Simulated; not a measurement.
Final energies of [Al(Me)H]+ ([CH3][AlH+]) in kcal/mol relative to the state "singlet", each level at its own relaxed geometry (unnamed code in def2-TZVP; correlated levels with the program's default frozen cores; open shells unrestricted; singlets unrestricted at r2SCANh, unrestricted at CAM-B3LYP, restricted at MP2, restricted at CCSD(T)). A few starts can't show that the lowest structure is among them.

The multiplicity alone is fixed; the levels may sit in different spatial states of the open shells.

CCSD(T) started from a stationary point reached with r2SCANh/def2-TZVP; MP2 started from a stationary point reached with r2SCANh/def2-TZVP, and so inherits that basin.

The structure taken as zero, at frozen-core CCSD(T)/def2-TZVP:

```xyz
6

Al    -0.6607    -0.9060    -0.4359
C      0.3885     0.5328     0.2563
H      0.1907     0.6628     1.3267
H      0.1408     1.4649    -0.2647
H      1.4553     0.3226     0.1170
H     -1.5147    -2.0770    -0.9994
```
Charge +1, spin multiplicity 1.

```json
[
 {"state": "triplet", "ends at CCSD(T) as": "bonds of the start, bent, 85° (Cs)", "r2SCANh": "58.4", "CAM-B3LYP": "63.6", "MP2": "68.3", "CCSD(T)": "65.4"},
 {"state": "singlet", "ends at CCSD(T) as": "bonds of the start, linear (C3v)", "r2SCANh": "0.0", "CAM-B3LYP": "0.0", "MP2": "0.0", "CCSD(T)": "0.0"}
]
```
